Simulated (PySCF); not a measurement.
NO, charge -1, singlet, at a GFN2-xTB geometry (a state made from the parent by changing its charge); PySCF with B3LYP/aug-cc-pVDZ.

Input for PySCF:
```python
from pyscf import gto, scf, dft

mol = gto.Mole()
mol.atom = '''
    N    -0.000000   -0.000000   -0.690493
    O     0.000000    0.000000    0.604181
'''
mol.basis = 'aug-cc-pvdz'
mol.charge = -1
mol.spin = 0
mol.verbose = 4
mol.symmetry = True
mol.build()

mf = dft.RKS(mol)
mf.xc = 'b3lyp'
mf.kernel()
mf.analyze()
```

Question: Predict the main parts of the log of this PySCF run.

Answer: 
```
PySCF version 2.14.0

[INPUT] verbose = 4
[INPUT] num. atoms = 2
[INPUT] num. electrons = 16
[INPUT] charge = -1
[INPUT] spin (= nelec alpha-beta = 2S) = 0
[INPUT] symmetry True subgroup None
[INPUT] Mole.unit = angstrom
[INPUT] Symbol           X                Y                Z      unit          X                Y                Z       unit  Magmom
[...]
nuclear repulsion = 22.8891008945263
point group symmetry = Coov
symmetry origin: [ 0.00000000e+00  0.00000000e+00 -3.77945225e-07]
symmetry axis x: [1. 0. 0.]
symmetry axis y: [0. 1. 0.]
symmetry axis z: [0. 0. 1.]
num. orbitals of irrep A1 = 18
num. orbitals of irrep E1x = 10
num. orbitals of irrep E1y = 10
num. orbitals of irrep E2x = 4
num. orbitals of irrep E2y = 4
number of shells = 16
number of NR pGTOs = 70
number of NR cGTOs = 46
basis = aug-cc-pvdz
ecp = {}

******** <class 'pyscf.dft.rks_symm.SymAdaptedRKS'> ********
method = SymAdaptedRKS
initial guess = minao
damping factor = 0
level_shift factor = 0
DIIS = <class 'pyscf.scf.diis.CDIIS'>
diis_start_cycle = 1
diis_space = 8
diis_damp = 0
SCF conv_tol = 1e-09
SCF conv_tol_grad = None
SCF max_cycles = 50
direct_scf = True
direct_scf_tol = 1e-13
XC library pyscf.dft.libxc version 7.1.2
    S. Lehtola, C. Steigemann, M. J. T. Oliveira, and M. A. L. Marques,  SoftwareX 7, 1–5 (2018)
XC functionals = b3lyp
    P. J. Stephens, F. J. Devlin, C. F. Chabalowski, and M. J. Frisch,  J. Phys. Chem. 98, 11623 (1994)
radial grids:
    Treutler-Ahlrichs [JCP 102, 346 (1995); DOI:10.1063/1.469408] (M4) radial grids

becke partition: Becke, JCP 88, 2547 (1988); DOI:10.1063/1.454033
pruning grids: <function nwchem_prune>
grids dens level: 3
symmetrized grids: True
atomic radii adjust function: <function treutler_atomic_radii_adjust>
small_rho_cutoff = 0
Freeze 0 electrons in irreps []
    16 free electrons in irreps A1 E1x E1y E2x E2y
Set gradient conv threshold to 3.16228e-05
Initial guess from minao.
tot grids = 27984
init E= -129.839818153465
HOMO (E1y) = -0.154533369761387  LUMO (E1y) = -0.154533369761387  gap/eV = 0.00000

WARN: E1x HOMO -0.154533369761387 > system LUMO -0.154533369761387

WARN: E1y LUMO -0.154533369761387 < system HOMO -0.154533369761387

cycle= 1 E= -129.787575834821  delta_E= 0.0522  |g|= 0.618  |ddm|= 1.71
HOMO (E1y) = 0.224655299318389  LUMO (E1y) = 0.224655299318389  gap/eV = 0.00000

WARN: E1x HOMO 0.224655299318389 > system LUMO 0.224655299318389

WARN: E1y LUMO 0.224655299318389 < system HOMO 0.224655299318389

cycle= 2 E= -129.133475512355  delta_E= 0.654  |g|= 1.81  |ddm|= 3.42
HOMO (E1y) = 0.142256434930357  LUMO (E1y) = 0.142256434930357  gap/eV = 0.00000

WARN: E1x HOMO 0.142256434930357 > system LUMO 0.142256434930357

WARN: E1y LUMO 0.142256434930357 < system HOMO 0.142256434930357

cycle= 3 E= -129.862442516733  delta_E= -0.729  |g|= 0.251  |ddm|= 2.22
HOMO (E1y) = 0.0921549495357641  LUMO (E1y) = 0.0921549495357641  gap/eV = 0.00000

WARN: E1x HOMO 0.0921549495357641 > system LUMO 0.0921549495357641

WARN: E1y LUMO 0.0921549495357641 < system HOMO 0.0921549495357641

cycle= 4 E= -129.874043967348  delta_E= -0.0116  |g|= 0.127  |ddm|= 0.551
HOMO (E1y) = 0.106676000180055  LUMO (E1y) = 0.106676000180055  gap/eV = 0.00000

WARN: E1x HOMO 0.106676000180055 > system LUMO 0.106676000180055

WARN: E1y LUMO 0.106676000180055 < system HOMO 0.106676000180055

cycle= 5 E= -129.877798696143  delta_E= -0.00375  |g|= 0.0421  |ddm|= 0.212
HOMO (E1y) = 0.105389581051811  LUMO (E1y) = 0.105389581051811  gap/eV = 0.00000

WARN: E1x HOMO 0.105389581051811 > system LUMO 0.105389581051811

WARN: E1y LUMO 0.105389581051811 < system HOMO 0.105389581051811

cycle= 6 E= -129.877825382157  delta_E= -2.67e-05  |g|= 0.0409  |ddm|= 0.00799
HOMO (E1y) = 0.10483968253232  LUMO (E1y) = 0.10483968253232  gap/eV = 0.00000

WARN: E1x HOMO 0.10483968253232 > system LUMO 0.10483968253232

WARN: E1y LUMO 0.10483968253232 < system HOMO 0.10483968253232

[...]

cycle= 40 E= -129.8777662934  delta_E= -2.43e-05  |g|= 0.0451  |ddm|= 0.00464
HOMO (E1y) = 0.105610245125751  LUMO (E1y) = 0.105610245125751  gap/eV = 0.00000

WARN: E1x HOMO 0.105610245125751 > system LUMO 0.105610245125751

WARN: E1y LUMO 0.105610245125751 < system HOMO 0.105610245125751

cycle= 41 E= -129.877800970009  delta_E= -3.47e-05  |g|= 0.0427  |ddm|= 0.00764
HOMO (E1y) = 0.106652135827633  LUMO (E1y) = 0.106652135827633  gap/eV = 0.00000

WARN: E1x HOMO 0.106652135827633 > system LUMO 0.106652135827633

WARN: E1y LUMO 0.106652135827633 < system HOMO 0.106652135827633

cycle= 42 E= -129.877790709567  delta_E= 1.03e-05  |g|= 0.0436  |ddm|= 0.00722
HOMO (E1y) = 0.105849447170886  LUMO (E1y) = 0.105849447170886  gap/eV = 0.00000

WARN: E1x HOMO 0.105849447170886 > system LUMO 0.105849447170886

WARN: E1y LUMO 0.105849447170886 < system HOMO 0.105849447170886

cycle= 43 E= -129.877755132155  delta_E= 3.56e-05  |g|= 0.0458  |ddm|= 0.00552
HOMO (E1y) = 0.106020925619421  LUMO (E1y) = 0.106020925619421  gap/eV = 0.00000

WARN: E1x HOMO 0.106020925619421 > system LUMO 0.106020925619421

WARN: E1y LUMO 0.106020925619421 < system HOMO 0.106020925619421

cycle= 44 E= -129.877778661498  delta_E= -2.35e-05  |g|= 0.0443  |ddm|= 0.00648
HOMO (E1y) = 0.106270019906705  LUMO (E1y) = 0.106270019906705  gap/eV = 0.00000

WARN: E1x HOMO 0.106270019906705 > system LUMO 0.106270019906705

WARN: E1y LUMO 0.106270019906705 < system HOMO 0.106270019906705

cycle= 45 E= -129.877789967046  delta_E= -1.13e-05  |g|= 0.0438  |ddm|= 0.00686
HOMO (E1y) = 0.106240733274575  LUMO (E1y) = 0.106240733274575  gap/eV = 0.00000

WARN: E1x HOMO 0.106240733274575 > system LUMO 0.106240733274575

WARN: E1y LUMO 0.106240733274575 < system HOMO 0.106240733274575

cycle= 46 E= -129.87779655101  delta_E= -6.58e-06  |g|= 0.0433  |ddm|= 0.00393
HOMO (E1y) = 0.105792167615109  LUMO (E1y) = 0.105792167615109  gap/eV = 0.00000

WARN: E1x HOMO 0.105792167615109 > system LUMO 0.105792167615109

WARN: E1y LUMO 0.105792167615109 < system HOMO 0.105792167615109

cycle= 47 E= -129.877793546855  delta_E= 3e-06  |g|= 0.0435  |ddm|= 0.01
HOMO (E1y) = 0.105825654705063  LUMO (E1y) = 0.105825654705063  gap/eV = 0.00000

WARN: E1x HOMO 0.105825654705063 > system LUMO 0.105825654705063

WARN: E1y LUMO 0.105825654705063 < system HOMO 0.105825654705063

cycle= 48 E= -129.877802012401  delta_E= -8.47e-06  |g|= 0.0429  |ddm|= 0.00475
HOMO (E1y) = 0.1054840183764  LUMO (E1y) = 0.1054840183764  gap/eV = 0.00000

WARN: E1x HOMO 0.1054840183764 > system LUMO 0.1054840183764

WARN: E1y LUMO 0.1054840183764 < system HOMO 0.1054840183764

cycle= 49 E= -129.877768935397  delta_E= 3.31e-05  |g|= 0.045  |ddm|= 0.00544
HOMO (E1y) = 0.105620899819643  LUMO (E1y) = 0.105620899819643  gap/eV = 0.00000

WARN: E1x HOMO 0.105620899819643 > system LUMO 0.105620899819643

WARN: E1y LUMO 0.105620899819643 < system HOMO 0.105620899819643

cycle= 50 E= -129.877761779803  delta_E= 7.16e-06  |g|= 0.0454  |ddm|= 0.00476
SCF not converged.
SCF energy = -129.877761779803
**** SCF Summaries ****
Total Energy =                        -129.877761779802597
Nuclear Repulsion Energy =              22.889100894526344
One-electron Energy =                 -227.510322473252415
Two-electron Energy =                   74.743459798923467
Two-electron Coulomb Energy =           90.277794866037041
DFT Exchange-Correlation Energy =      -15.534335067113577
HOMO-LUMO gap [eV] =                     0.000000000000000
Wave-function symmetry id = 0
occupancy for each irrep:     A1  E1x  E1y  E2x  E2y
                               5    2    1    0    0
**** MO energy ****
[...]
 ** Mulliken pop on meta-lowdin orthogonal AOs  **
 ** Mulliken pop  **
 ** Mulliken atomic charges  **
charge of    0N =     -0.53329
charge of    1O =     -0.46671

WARN: System has nonzero charge -1; the dipole moment is origin-dependent.
Location of origin: [0. 0. 0.]

Dipole moment(X, Y, Z, Debye):  0.00000,  0.00000,  1.48418
```

The run did not converge; its last values are not results.
